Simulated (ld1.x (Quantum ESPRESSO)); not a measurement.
**Logarithmic derivatives: P (Z = 15), ultrasoft**

| Property | Result |
| --- | --- |
| Element | phosphorus |
| Generator | ld1.x (Quantum ESPRESSO) 7.5 |
| Type | ultrasoft |
| Functional | revPBE |
| Relativity | fully relativistic |
| Frozen core | [Ne] |
| Valence charge | 5 |
| Reference configuration | 3s2 3p0 (charge +3) |
| Partial waves | 3s (bound): rcut 1.40, rcutus 1.70 bohr; 3s channel at -2.25 Ry: rcut 1.40, rcutus 1.70 bohr; 3p (bound, empty): rcut 1.25, rcutus 1.55 bohr; 3p channel at 0.4 Ry: rcut 1.25, rcutus 1.55 bohr; 3d channel at -0.05 Ry: rcut 1.25, rcutus 1.35 bohr; 3d channel at 1.95 Ry: rcut 1.25, rcutus 1.35 bohr |
| Local potential | all-electron potential smoothed inside 1.60 bohr (lloc = -2) |
| Core correction | a·sin(br)/r model core inside 1.05 bohr |
| Augmentation charge | PSQ, inside the norm-conserving radii |

Open shells are filled in proportion to 2j + 1 (rel_dist='average').

The phase is arctan(r·u′/u) with u = r·R(r), unwrapped; energies in Ry, scanned from -5 to 5 Ry. A pole is an energy at which the radial function vanishes at the test radius. The pseudo phase is shifted by a multiple of π to meet the all-electron one at the reference energy, and phase errors are pseudo minus all-electron; the curves can meet again beyond the range given. Levels narrower than the energy grid can be missing from the lists of poles.

For each channel, where are the poles, and over which energies does the pseudopotential scatter like the atom?

```csv
channel,radius (bohr),reference energy (Ry),"poles, all-electron","poles, pseudo",unbroken range about the reference energy with phases within 0.05 rad,phase error 1 Ry above the reference energy (rad)
s,1.84,-3.35,-0.50,-0.51,below 4.0,+0.000
p1/2,1.84,-2.60,0.55,0.55,the whole range,-0.000
p3/2,1.84,-2.59,0.57,0.57,the whole range,-0.000
d3/2,1.84,-0.05,1.28,1.28,the whole range,+0.000
d5/2,1.84,-0.05,1.29,1.29,the whole range,+0.000
```

Phases in the p3/2 channel:

| E (Ry) | all-electron | pseudo |
| --- | --- | --- |
| -5.00 | 1.113 | 1.113 |
| -4.74 | 1.072 | 1.071 |
| -4.48 | 1.019 | 1.019 |
| -4.22 | 0.952 | 0.951 |
| -3.96 | 0.861 | 0.860 |
| -3.70 | 0.736 | 0.735 |
| -3.44 | 0.557 | 0.557 |
| -3.18 | 0.304 | 0.303 |
| -2.92 | -0.030 | -0.030 |
| -2.66 | -0.393 | -0.393 |
| -2.40 | -0.705 | -0.705 |
| -2.14 | -0.935 | -0.935 |
| -1.88 | -1.096 | -1.096 |
| -1.62 | -1.210 | -1.210 |
| -1.36 | -1.294 | -1.294 |
| -1.10 | -1.358 | -1.359 |
| -0.84 | -1.409 | -1.409 |
| -0.58 | -1.450 | -1.450 |
| -0.32 | -1.484 | -1.484 |
| -0.06 | -1.513 | -1.513 |
| 0.20 | -1.539 | -1.539 |
| 0.46 | -1.562 | -1.562 |
| 0.72 | -1.582 | -1.582 |
| 0.98 | -1.601 | -1.601 |
| 1.24 | -1.619 | -1.619 |
| 1.50 | -1.637 | -1.637 |
| 1.76 | -1.653 | -1.654 |
| 2.02 | -1.670 | -1.671 |
| 2.28 | -1.687 | -1.687 |
| 2.54 | -1.704 | -1.705 |
| 2.80 | -1.722 | -1.723 |
| 3.06 | -1.740 | -1.742 |
| 3.32 | -1.760 | -1.763 |
| 3.58 | -1.782 | -1.786 |
| 3.84 | -1.807 | -1.812 |
| 4.10 | -1.834 | -1.841 |
| 4.36 | -1.866 | -1.877 |
| 4.62 | -1.904 | -1.919 |
| 4.88 | -1.949 | -1.971 |

The calculation behind this took 2.8 s on one thread (processor not recorded).
